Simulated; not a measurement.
Values are calculated unless marked as measured or tabulated.
Polarisability of the actinium ion Ac2+, [Rn] 7s1, at imaginary frequency. Code: a radial shooting solver on a logarithmic mesh with Libxc functionals. Model: scalar-relativistic Kohn-Sham, LB94 model potential, spin-polarised, spherical densities, finite nucleus; open shells are filled with parallel spins first (spin-orbit coupling, left out, can overturn this in heavy ions); Fermi nuclear charge, rms radius 5.6697 fm. Response by self-consistent Sternheimer equations with the Hartree and adiabatic LDA kernel, the relativistic mass of each level held fixed and spin-orbit coupling left out.

| w (hartree) | alpha1(iw) (bohr^3) |
|---|---|
| 0.00266 | 44.42 |
| 0.0143 | 44.22 |
| 0.0360 | 43.13 |
| 0.0697 | 40.00 |
| 0.118 | 34.13 |
| 0.186 | 26.54 |
| 0.280 | 19.45 |
| 0.413 | 14.02 |
| 0.605 | 10.02 |
| 0.892 | 6.876 |
| 1.35 | 4.342 |
| 2.12 | 2.460 |
| 3.59 | 1.210 |
| 6.94 | 0.4574 |
| 17.5 | 0.1060 |

Static values: alpha1 = 44.43 bohr^3 (6.583 angstrom^3; uncoupled 63.88). C6 = 399.6, triple-dipole C9 = 11680 atomic units. One-pole (London) frequency 4 C6 / (3 alpha1^2) = 0.270 hartree, against 0.701 for minus the highest occupied eigenvalue.

Run time: the run behind this took 1.5 s (wall time) on one thread (processor not recorded).
